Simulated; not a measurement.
A set of 12 reactions (group exchange), with CCSD(T)/CBS values in kJ/mol:

```
                                                                       reaction      ΔE
                          `OC[BH][AlH][SH]` + SiH₄ → `OCB[SiH3]` + `[AlH2][SH]`    -5.7
                      `[GeH3][S][GeH3]` + `CSCN` → `C[S][GeH3]` + `NC[S][GeH3]`    17.3
  `C[CH2][Ga]([OH])[F]` + `[AlH2][SiH2]S` → `CC[SiH]([AlH2])S` + `[OH][GaH][F]`   -12.7
                                `BO[SiH2]B` + `C=CCI` → `BC(=C)CI` + `B[SiH2]O`   117.8
                                `COC(=O)CCO` + `CCCCCC` → `CCCCCCCCO` + `COC=O`    46.0
                              `[GaH2][GaH2]` + `C#C` → `C#[C][GaH2]` + `[GaH3]`    -0.9
                            `CS[SiH2]BO` + `BCC(N)F` → `BC[SiH2]BO` + `CSC(N)F`    48.9
`C#[C][Ti]([Cl])([Cl])[Cl]` + `C=COCO` → `C=C[O][Ti]([Cl])([Cl])[Cl]` + `C#CCO`  -141.9
                                      `BCO` + `FC[SiH3]` → `OCC(F)[SiH3]` + BH₃    18.3
                     `[SeH][InH2]` + `[CH3][AlH2]` → `[AlH2][CH2][InH2]` + H₂Se   117.5
                            `CC[O][SbH][CH3]` + SiH₄ → `CC[O][SbH][SiH3]` + CH₄   -44.3
                    `C[O][Al]([OH])[SiH3]` + CH₄ → `C[O][Al]([CH3])[OH]` + SiH₄    11.3
```

Computed with an electronic-structure code on PBE0-D4/def2-TZVP structures; ΔE is electronic, products minus reactants. CBS: MP2 limit from def2 TZ/QZ plus the TZ coupled-cluster correction, frozen cores. This one scheme is used for every species. Functionals use def2-TZVPP. def2 core potentials past Kr. For Ga, Ge, I, In, Sb, Se, Ti outer-core shells are correlated without core-valence functions, which leaves a few kJ/mol of doubt a bond. Scalar relativity is left out up to krypton. Each species was taken in one conformer, which may not be the lowest. Close contacts that the SMILES don't draw, and that count in the energies: B···O 1.69 Å in `OC[BH][AlH][SH]`; S···Al 2.51 Å in `CC[SiH]([AlH2])S`; O···B 1.68 Å in `BCO`.

Question: Give the mean, mean absolute and largest difference (level minus CCSD(T)/CBS, kJ/mol) for: PBE-D4, r2SCAN-D4, PBE0-D4, ωB97M-V, PBE, r2SCAN, PBE0, HF/def2-TZVPP, MP2/def2-TZVPP, SCS-MP2/def2-TZVPP, HF/def2-QZVPP, HF/CBS(def2), MP2/CBS(def2), CCSD/CBS(def2). (An estimate is asked.)

Answer: The calculation gave: 
```json
{"level": "PBE-D4", "mean": "0.6", "mean absolute": "8.1", "largest": "17.2"}
{"level": "r2SCAN-D4", "mean": "-0.2", "mean absolute": "5.3", "largest": "-16.2"}
{"level": "PBE0-D4", "mean": "0.2", "mean absolute": "5.6", "largest": "-13.1"}
{"level": "ωB97M-V", "mean": "-0.7", "mean absolute": "3.8", "largest": "-12.7"}
{"level": "PBE", "mean": "1.3", "mean absolute": "7.8", "largest": "21.6"}
{"level": "r2SCAN", "mean": "0.1", "mean absolute": "5.4", "largest": "-14.9"}
{"level": "PBE0", "mean": "0.8", "mean absolute": "5.6", "largest": "12.8"}
{"level": "HF/def2-TZVPP", "mean": "-1.2", "mean absolute": "14.3", "largest": "-44.0"}
{"level": "MP2/def2-TZVPP", "mean": "-1.2", "mean absolute": "4.2", "largest": "-12.6"}
{"level": "SCS-MP2/def2-TZVPP", "mean": "-0.9", "mean absolute": "3.6", "largest": "-13.2"}
{"level": "HF/def2-QZVPP", "mean": "-1.4", "mean absolute": "14.6", "largest": "-45.2"}
{"level": "HF/CBS(def2)", "mean": "-1.4", "mean absolute": "14.6", "largest": "-45.4"}
{"level": "MP2/CBS(def2)", "mean": "-1.0", "mean absolute": "2.7", "largest": "-6.4"}
{"level": "CCSD/CBS(def2)", "mean": "0.0", "mean absolute": "2.5", "largest": "-8.7"}
```

The largest T1 diagnostic in the set is 0.024, for `C#[C][Ti]([Cl])([Cl])[Cl]` (customary mark 0.02).

CCSD(T)/CBS is a level of theory with its own doubt, and the functionals carry their triple-zeta basis error, so these figures describe this set and don't rank the functionals.

Wall-clock times of runs on species here (3 to 27 atoms): PBE-D4/def2-TZVPP single point (45 runs), 0.3 to 7.5 s each on 2 to 4 threads, plus one NVIDIA H100 GPU for 6 of the runs; r2SCAN-D4/def2-TZVPP single point (45 runs), 0.6 to 9.5 s each on 2 to 4 threads, plus one NVIDIA H100 GPU for 6 of the runs; wB97M-V/def2-TZVPP single point (45 runs), 0.9 to 23 s each on 2 to 4 threads, plus one NVIDIA H100 GPU for 6 of the runs; CCSD(T)/def2-QZVPP single point (12 runs), 4.6 s to 6.2 min each on 2 threads, plus one NVIDIA H100 GPU for 4 of the runs; PBE0-D4/def2-TZVP relaxation (45 runs), 0.85 s to 3 min each on 2 to 4 threads, plus one NVIDIA H100 GPU for 7 of the runs; PBE0-D4/def2-TZVP vibrational analysis (30 runs), 1.7 s to 3.7 min each on 2 to 4 threads. They ran on various AMD EPYC, Arm Neoverse and Intel Xeon processors (where recorded). Some hosts and some GPUs were shared, and the program was a development build.
